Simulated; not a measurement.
`C[O][SnH]([F])[Cl]` + NH₃ → `C[O][SnH]([NH2])[F]` + HCl  (ligand exchange at the Sn–Cl bond)

Isolated molecules relaxed with PBE0-D4/def2-TZVP; ΔE leaves out vibrations. CCSD(T)/CBS adds triple-zeta CCSD(T) − MP2 to the extrapolated MP2 energy (def2 sets, frozen cores). This one scheme is used for every species. DFT in def2-TZVPP. B3LYP here is the variant with VWN-RPA as its local correlation; programs differ in this. def2 core potentials past Kr. For Sn outer-core shells are correlated without core-valence functions, which leaves a few kJ/mol of doubt a bond. Each species was taken in one conformer, which may not be the lowest.

```json
{"species": "`C[O][SnH]([F])[Cl]`", "B3LYP energy (Eh)": "-890.35550"}
{"species": "NH₃", "B3LYP energy (Eh)": "-56.58862"}
{"species": "`C[O][SnH]([NH2])[F]`", "B3LYP energy (Eh)": "-486.07282"}
{"species": "HCl", "B3LYP energy (Eh)": "-460.83627"}
```

**Question.** Work out ΔE.

**Answer.** ΔE = (-486.07282) + (-460.83627) − (-890.35550) − (-56.58862) = 0.03503 Eh = +92.0 kJ/mol. CCSD(T)/CBS gives +88.4 kJ/mol.

Largest T1 diagnostic among the species: 0.014.

Leaving LDA and LC-ωPBE aside and taking each functional with its dispersion term where it has one, the values, not all of them listed here, spread over 8.6 kJ/mol, from CAM-B3LYP-D4 to B97M-V. LDA lies −6.0 kJ/mol from PBE without D4. From BLYP to BHLYP (50 % exact exchange), in def2-TZVPP and without D4, ΔE moves by +4.0 kJ/mol. In def2-TZVPP, CCSD(T) changes the Hartree–Fock value by −16.5 kJ/mol (the triples alone add −1.0 kJ/mol) and MP2 changes it by −14.6 kJ/mol.

Wall times of runs on species here (2 to 11 atoms): PBE0-D4/def2-TZVPP single point (4 runs), 0.2 to 2.8 s each; CAM-B3LYP-D4/def2-TZVPP single point (4 runs), 0.25 to 3.4 s each; PBE0-D4/def2-TZVP relaxation (4 runs), 0.65 s to 2.1 min each; PBE0-D4/def2-TZVP vibrational analysis (4 runs), 1.5 s to 2 min each. They ran on 2 to 4 threads of AMD EPYC 7R13 or Intel Xeon 6975P-C (where recorded). Some hosts were shared, and the program was a development build.
